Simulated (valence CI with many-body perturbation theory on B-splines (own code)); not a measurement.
**Hyperfine factors and g values of Sg⁸⁴⁺**

Method: configuration interaction combined with many-body perturbation theory (CI+MBPT): four valence electrons over a frozen Dirac-Fock core [Ar], radial functions for each j: 7 s, 7 p, 8 d, 6 f, 4 g, 1 h, with the one-electron correlation potential Σ1, the two-electron term Σ2, the three-electron term Σ3, Breit, model QED; selected CI, second order for the rest, scaled by the run's own slope (own B-spline code, finite nucleus).

No measured spectrum was set against this ion. As an estimate, large intervals hold to a few tenths of a per cent, small ones and those within an open d or f shell to about a per cent. Excitations out of the core, of the other parity, are not computed and may begin above about 395 eV (a cautious bound); beyond it only levels of the ground parity were kept, without lifetimes. Only levels of the ground parity were solved; by the run's estimate the other parity begins above the list, which can be wrong where configurations are misplaced.

A/g_I is the dipole constant over the nuclear g factor μ/I (μ in nuclear magnetons, uniformly magnetised nucleus), B/Q the quadrupole constant per barn. Both hold the static response of the core; the bare values leave it out. Large factors of s and p1/2 electrons are usually good to 5 to 10 %; those of open d and f shells near neutrality can be off by tens of per cent, and small factors of p3/2, d and f electrons come from cancelling terms and can be off by a factor of two or in sign, in half-filled shells by more. B is blank for J = 1/2, where it vanishes, and for nearly pure S terms. Energies count from the lowest level. Levels with J = 0 are left out.

Levels are named by their leading jj configuration (3d3/2^4 stands for four electrons in 3d with j = 3/2), which in mixed levels can hold well under half, so a name can repeat and another be missing.

```tsv
Level	E (Ry)	g	A/g_I (MHz)	A/g_I bare	B/Q (MHz/b)	B/Q bare
(3d3/2^3 3d5/2) J=1	27.750	1.476	-52300	-46200	58400	57900
(3d3/2^3 3d5/2) J=4	28.861	1.028	236000	238000	-4750	-7120
(3d3/2^3 3d5/2) J=2	29.586	1.144	161000	164000	289000	289000
(3d3/2^3 3d5/2) J=3	29.902	1.064	214000	216000	228000	227000
(3d3/2^2 3d5/2^2) J=2	56.359	1.345	22300	27100	113000	113000
(3d3/2^2 3d5/2^2) J=4	56.641	1.107	186000	189000	-115000	-117000
(3d3/2^2 3d5/2^2) J=3	57.003	1.184	134000	137000	50400	50100
(3d3/2^2 3d5/2^2) J=5	57.095	1.065	209000	211000	186000	185000
(3d3/2^2 3d5/2^2) J=6	57.262	1.042	226000	228000	244000	243000
```

The calculation behind this took 18 s (wall time) on one thread of Intel Xeon at 2.3 GHz. The host was shared with other jobs.
